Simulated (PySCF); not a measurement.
PySCF input (CCSD(T)/cc-pVDZ):

```python
from pyscf import gto, scf, mp, cc as ccmod

mol = gto.M(
    atom='''
    Si   -0.08497619   -0.52288476    0.02360404
    O    -0.03550231    1.04350028   -0.04212334
    H     1.47368503   -1.02761551    0.00653007
    ''',
    basis='cc-pvdz',
    charge=-1,
    spin=0,
    verbose=4,
)

mf = scf.RHF(mol)
mf.conv_tol = 1e-10
mf.max_cycle = 100
mf.kernel()
mp2 = mp.MP2(mf, frozen=6).run()
cc = ccmod.CCSD(mf, frozen=6)
cc.max_cycle = 100
cc.kernel()
et = cc.ccsd_t()
print(f'E(CCSD(T)) = {cc.e_tot + et:.9f}')
```

Output:

```
PySCF version 2.14.0

[INPUT] verbose = 4
[INPUT] num. atoms = 3
[INPUT] num. electrons = 24
[INPUT] charge = -1
[INPUT] spin (= nelec alpha-beta = 2S) = 0
[INPUT] symmetry False subgroup None
[INPUT] Mole.unit = angstrom
[INPUT] Symbol           X                Y                Z      unit          X                Y                Z       unit  Magmom
[INPUT]  1 Si    -0.084976190000  -0.522884760000   0.023604040000 AA   -0.160581726209  -0.988108991109   0.044605171033 Bohr   0.0
[INPUT]  2 O     -0.035502310000   1.043500280000  -0.042123340000 AA   -0.067089642689   1.971929740107  -0.079601576052 Bohr   0.0
[INPUT]  3 H      1.473685030000  -1.027615510000   0.006530070000 AA    2.784861100571  -1.941911875255   0.012340043874 Bohr   0.0

nuclear repulsion = 43.9586196187861
number of shells = 13
number of NR pGTOs = 74
number of NR cGTOs = 37
basis = cc-pvdz
ecp = {}

******** <class 'pyscf.scf.hf.RHF'> ********
method = RHF
initial guess = minao
damping factor = 0
level_shift factor = 0
DIIS = <class 'pyscf.scf.diis.CDIIS'>
diis_start_cycle = 1
diis_space = 8
diis_damp = 0
SCF conv_tol = 1e-10
SCF conv_tol_grad = None
SCF max_cycles = 100
direct_scf = True
direct_scf_tol = 1e-13
Set gradient conv threshold to 1e-05
Initial guess from minao.
init E= -364.058812127112
  HOMO = -0.181911258507098  LUMO = -0.0217505996368712  gap/eV = 4.35819
cycle= 1 E= -364.188123061492  delta_E= -0.129  |g|= 0.809  |ddm|= 1.69
  HOMO = 0.057766729573054  LUMO = 0.308996802884423  gap/eV = 6.83632
cycle= 2 E= -364.19895004621  delta_E= -0.0108  |g|= 0.837  |ddm|= 1.41
  HOMO = -0.057921175145677  LUMO = 0.288454642220832  gap/eV = 9.42537
cycle= 3 E= -364.342308598871  delta_E= -0.143  |g|= 0.041  |ddm|=  0.7
  HOMO = -0.067113180778708  LUMO = 0.29106185299906  gap/eV = 9.74644
cycle= 4 E= -364.343437337299  delta_E= -0.00113  |g|= 0.0112  |ddm|= 0.0983
  HOMO = -0.0663572062031368  LUMO = 0.291849483503194  gap/eV = 9.74730
cycle= 5 E= -364.343545914814  delta_E= -0.000109  |g|= 0.00368  |ddm|= 0.0354
  HOMO = -0.0669279235839708  LUMO = 0.291770519600269  gap/eV = 9.76068
cycle= 6 E= -364.34356277901  delta_E= -1.69e-05  |g|= 0.00152  |ddm|= 0.0145
  HOMO = -0.0668711265842536  LUMO = 0.292043317567992  gap/eV = 9.76656
cycle= 7 E= -364.34356519411  delta_E= -2.42e-06  |g|= 0.000528  |ddm|= 0.00491
  HOMO = -0.0669278992256377  LUMO = 0.292048036551614  gap/eV = 9.76823
cycle= 8 E= -364.343565465888  delta_E= -2.72e-07  |g|= 0.000116  |ddm|= 0.00162
  HOMO = -0.0669384606494972  LUMO = 0.292044344023689  gap/eV = 9.76842
cycle= 9 E= -364.343565484317  delta_E= -1.84e-08  |g|= 3.43e-05  |ddm|= 0.000475
  HOMO = -0.0669392793706161  LUMO = 0.292048174690455  gap/eV = 9.76855
cycle= 10 E= -364.343565485941  delta_E= -1.62e-09  |g|= 6.85e-06  |ddm|= 0.000173
  HOMO = -0.0669399543447651  LUMO = 0.292047940684846  gap/eV = 9.76856
cycle= 11 E= -364.343565485984  delta_E= -4.3e-11  |g|= 1.52e-06  |ddm|= 2.21e-05
  HOMO = -0.066939987839123  LUMO = 0.292048004693118  gap/eV = 9.76856
Extra cycle  E= -364.343565485986  delta_E= -2.44e-12  |g|= 7.58e-07  |ddm|= 3.4e-06
converged SCF energy = -364.343565485986

******** <class 'pyscf.mp.mp2.RMP2'> ********
nocc = 6, nmo = 31
frozen orbitals 6
E(RMP2) = -364.631060387927  E_corr = -0.287494901940176
E(SCS-RMP2) = -364.626779780852  E_corr = -0.28321429486517
E_corr(same-spin) = -0.0712841393804319
E_corr(oppo-spin) = -0.216210762559744

******** <class 'pyscf.cc.ccsd.CCSD'> ********
CC2 = 0
CCSD nocc = 6, nmo = 31
frozen orbitals 6
max_cycle = 100
direct = 0
conv_tol = 1e-07
conv_tol_normt = 1e-05
diis_space = 6
diis_start_cycle = 0
diis_start_energy_diff = 1e+09
Init t2, MP2 energy = -364.631060384569  E_corr(MP2) -0.287494898582241
Init E_corr(CCSD) = -0.287494898582553
cycle = 1  E_corr(CCSD) = -0.286494432499228  dE = 0.00100046608  norm(t1,t2) = 0.0817581
cycle = 2  E_corr(CCSD) = -0.300857661197677  dE = -0.0143632287  norm(t1,t2) = 0.0345559
cycle = 3  E_corr(CCSD) = -0.300128519998585  dE = 0.000729141199  norm(t1,t2) = 0.022742
cycle = 4  E_corr(CCSD) = -0.302657396446883  dE = -0.00252887645  norm(t1,t2) = 0.00828751
cycle = 5  E_corr(CCSD) = -0.302757173539198  dE = -9.97770923e-05  norm(t1,t2) = 0.00188062
cycle = 6  E_corr(CCSD) = -0.302590741026197  dE = 0.000166432513  norm(t1,t2) = 0.000758801
cycle = 7  E_corr(CCSD) = -0.30257459188754  dE = 1.61491387e-05  norm(t1,t2) = 0.000251245
cycle = 8  E_corr(CCSD) = -0.302591878944981  dE = -1.72870574e-05  norm(t1,t2) = 0.000119599
cycle = 9  E_corr(CCSD) = -0.302587929334932  dE = 3.94961005e-06  norm(t1,t2) = 4.45853e-05
cycle = 10  E_corr(CCSD) = -0.302588155588901  dE = -2.26253969e-07  norm(t1,t2) = 2.0449e-05
cycle = 11  E_corr(CCSD) = -0.302588255330448  dE = -9.97415474e-08  norm(t1,t2) = 6.88371e-06
CCSD converged
E(CCSD) = -364.6461537413169  E_corr = -0.3025882553304481
CCSD(T) correction = -0.0102013289997506
E(CCSD(T)) = -364.656355070
```

It need not be the lowest isomer of its formula. Whether it binds its extra electron was not tested at this geometry.
